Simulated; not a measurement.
A nudged elastic band was laid between two geometries of C$_{3}$H$_{12}$OSi$_{2}$ (18 atoms, charge 0, multiplicity 1).

All numbers below come from RKS PBE0-D4/6-31G*.

```yaml
movable_images: 7
climbing_image: yes
spring: 5.0 eV/Å²
optimiser: quadratic models (default)
start_path: IDPP
force_threshold: 0.03 eV/Å
iteration_limit: 60
end_points: relaxed
```

Initial state:

```xyz
18
Properties=species:S:1:pos:R:3
C 1.549 -1.037 1.915
O 0.912 -0.283 0.917
C 1.530 -0.433 -0.346
Si 0.548 0.631 -1.586
Si -1.729 0.247 -1.223
C -2.291 0.964 0.427
H 2.598 -0.727 2.047
H 1.533 -2.113 1.680
H 1.007 -0.867 2.849
H 1.517 -1.491 -0.663
H 2.590 -0.127 -0.304
H 0.978 0.249 -2.966
H 0.894 2.071 -1.389
H -1.954 -1.232 -1.253
H -2.527 0.828 -2.348
H -2.195 2.055 0.430
H -3.336 0.711 0.636
H -1.662 0.566 1.229
```

Final state:

```xyz
18
Properties=species:S:1:pos:R:3
C 1.261 -1.323 1.950
O 0.802 -0.448 0.953
C 1.468 -0.643 -0.279
Si 0.731 0.600 -1.522
Si -1.595 0.544 -1.306
C -2.149 1.275 0.342
H 2.333 -1.174 2.156
H 1.107 -2.376 1.665
H 0.691 -1.112 2.858
H 1.321 -1.675 -0.644
H 2.557 -0.499 -0.164
H 1.185 0.212 -2.893
H 1.270 1.965 -1.242
H -2.032 -0.882 -1.416
H -2.228 1.279 -2.446
H -3.231 1.178 0.478
H -1.639 0.754 1.159
H -1.889 2.337 0.403
```

Task: Which bonds break or form, and what moves?

Result: No bond is made or broken. The dihedral Si4–Si5–C6–H16 goes from 64 to -176°. The two ends are copies of one structure, up to a mirror image or an exchange of like atoms.

Task: Give the energies along the band, and the barrier.

Result: The forces met the threshold. The highest image is number 4 of 0 to 8, 0.067 eV above the ends, which have the same energy within 2 meV. A vibrational analysis at the climbing image gives one clearly imaginary mode, 164i cm⁻¹: a first-order saddle point.

```json
{"image": "0", "path coordinate (Å)": "0.00", "energy (eV)": "0.000", "dihedral Si4–Si5–C6–H16 (°)": "64"}
{"image": "1", "path coordinate (Å)": "0.45", "energy (eV)": "0.009", "dihedral Si4–Si5–C6–H16 (°)": "79"}
{"image": "2", "path coordinate (Å)": "0.91", "energy (eV)": "0.032", "dihedral Si4–Si5–C6–H16 (°)": "94"}
{"image": "3", "path coordinate (Å)": "1.36", "energy (eV)": "0.057", "dihedral Si4–Si5–C6–H16 (°)": "109"}
{"image": "4", "path coordinate (Å)": "1.81", "energy (eV)": "0.067", "dihedral Si4–Si5–C6–H16 (°)": "124"}
{"image": "5", "path coordinate (Å)": "2.27", "energy (eV)": "0.057", "dihedral Si4–Si5–C6–H16 (°)": "140"}
{"image": "6", "path coordinate (Å)": "2.74", "energy (eV)": "0.033", "dihedral Si4–Si5–C6–H16 (°)": "155"}
{"image": "7", "path coordinate (Å)": "3.20", "energy (eV)": "0.009", "dihedral Si4–Si5–C6–H16 (°)": "170"}
{"image": "8", "path coordinate (Å)": "3.66", "energy (eV)": "0.000", "dihedral Si4–Si5–C6–H16 (°)": "-176"}
```

Task: What is the geometry of the highest image?

Result: 
```xyz
18
Properties=species:S:1:pos:R:3
C 1.269 -1.316 1.919
O 0.810 -0.441 0.923
C 1.483 -0.628 -0.305
Si 0.727 0.613 -1.537
Si -1.594 0.541 -1.276
C -2.154 1.248 0.390
H 2.340 -1.163 2.129
H 1.121 -2.369 1.632
H 0.695 -1.110 2.826
H 1.346 -1.659 -0.675
H 2.569 -0.474 -0.187
H 1.163 0.238 -2.917
H 1.256 1.981 -1.254
H -2.018 -0.885 -1.416
H -2.239 1.281 -2.405
H -2.882 2.053 0.252
H -2.623 0.464 0.993
H -1.306 1.636 0.960
```

Task: What are the harmonic wavenumbers there?

Result: 164i, 45, 56, 89, 127, 152, 224, 246, 370, 427, 447, 483, 608, 651, 695, 712, 757, 801, 875, 880, 908, 935, 951, 999, 1191, 1192, 1226, 1249, 1325, 1332, 1490, 1491, 1496, 1512, 1514, 1541, 2218, 2225, 2230, 2237, 2992, 3014, 3032, 3068, 3088, 3165, 3176, 3182 cm⁻¹.

The band took 4 iterations and roughly 6 core-minutes.

Run time: 3.3 min on 2 threads of Arm Neoverse V1, on a shared host, peak memory 0.33 GiB.
